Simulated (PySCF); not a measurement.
A PySCF script (with the pyscf-properties extension) for the NMR shieldings of C3H10AsBO3, on a GFN2-xTB geometry:

```python
import basis_set_exchange as bse
import numpy as np
from pyscf import gto, dft
from pyscf.prop import nmr

atoms = """
C    -2.412714    1.042422    0.044358
C    -1.517172   -0.142125    0.246280
O    -1.353747   -0.741328    1.270190
O    -0.890119   -0.464010   -0.912381
C     0.069981   -1.488446   -0.849529
O     1.233841   -1.001907   -0.257626
B     1.929467   -1.647441    0.672508
As    1.199811    1.840441   -0.556512
H    -3.288172    0.960142    0.681984
H    -2.692723    1.126982   -1.000849
H    -1.855986    1.936847    0.329941
H    -0.330002   -2.348328   -0.290386
H     0.279680   -1.753803   -1.891931
H     1.621643   -2.719099    1.048426
H     2.867793   -1.080265    1.075141
H     1.495343    3.298201   -0.275714
H     2.649011    1.550265   -0.385011
H     0.985304    1.637770    0.906159
"""
names = dict.fromkeys(["C", "O", "B", "As", "H"], "pcSseg-1")
basis = {el: gto.basis.parse(bse.get_basis(n, elements=[el], fmt="nwchem")) for el, n in names.items()}
mol = gto.M(atom=atoms, basis=basis, charge=0, verbose=0)
mf = dft.RKS(mol, xc="PBE0")
mf.grids.level = 2
mf.grids.alignment = dft.numint.BLKSIZE   # the property module wants whole blocks of grid points
mf.conv_tol = 1e-9
mf.kernel()

calc = nmr.RKS(mf)   # GIAO
C = mf.mo_coeff
Co = C[:, mf.mo_occ > 0]
resp = mf.gen_response(singlet=True, hermi=2)
def vind(x):   # induced exchange potential for any number of trial vectors
    d = np.einsum("pi,xij,qj->xpq", C, 2 * x.reshape(-1, C.shape[1], Co.shape[1]), Co, optimize=True)
    return np.einsum("xpq,pi,qj->xij", resp(d - d.transpose(0, 2, 1)), C, Co, optimize=True).ravel()
mo1, _ = nmr.rhf.solve_mo1(calc, with_cphf=vind)
sigma = calc.kernel(mo1)
for i, s in enumerate(sigma):   # ppm
    print("%2d %-2s %9.2f" % (i, mol.atom_pure_symbol(i), np.trace(s) / 3))
```

**Question.** Give the expected output.

**Answer.** 
```
 0 C     162.90
 1 C       9.46
 2 O    -115.91
 3 O      85.11
 4 C      93.03
 5 O      92.29
 6 B      54.47
 7 As   1962.97
 8 H      29.67
 9 H      29.47
10 H      29.21
11 H      25.48
12 H      26.08
13 H      26.52
14 H      26.83
15 H      29.65
16 H      29.64
17 H      29.98
```

These numbers come from an equivalent density-fitted implementation of the same equations, which agrees with the script to about 0.01 ppm for H and up to a few tenths of a ppm for heavy atoms, so last digits may differ.

Relativistic effects, spin–orbit coupling among them, are left out; they matter for As and for the light atoms bonded to it.

Size and cost of the density-fitted run: 210 basis functions, 76 s wall time on 1 thread of an Intel Xeon, shared host; peak memory 0.88 GiB.
